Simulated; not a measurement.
Reaction (formal exchange of groups at the Si–F bond): `F[Si](F)(Cl)Cl` + `ClCCCCl` → `F[Si](Cl)(Cl)Cl` + `FCCCCl`

Program: an electronic-structure code. Geometries: PBE0-D4/def2-TZVP. ΔE: electronic, gas phase. CCSD(T)/CBS is the MP2 limit (def2-TZVPP, def2-QZVPP) plus CCSD(T) − MP2 in def2-TZVPP, frozen cores. This one scheme is used for every species. Functionals use def2-TZVPP. B3LYP here is the variant with VWN-RPA as its local correlation; programs differ in this. Each species was taken in one conformer, which may not be the lowest.

| level | ΔE (kcal/mol) |
| --- | --- |
| B3LYP | 15.6 |
| CCSD/def2-TZVPP | 17.3 |

Problem. What does CCSD(T)/CBS give? (Best estimate.)

Solution. The calculation gave: +17.3 kcal/mol. The listed levels differ from it by -1.7, 0.0 kcal/mol.

Largest T1 diagnostic among the species: 0.010.

CCSD(T)/CBS has its own doubt, a few kJ/mol and more with outer-core shells, so smaller differences from it don't rank the levels.

Wall-clock times of runs on species here: CCSD(T)/def2-TZVPP single point (4 runs), 3.5 s to 2.8 min each. They ran on 2 to 4 threads of various AMD EPYC, Arm Neoverse and Intel Xeon processors, plus one NVIDIA H100 GPU for one of the runs. Shared hosts and GPUs; development build.
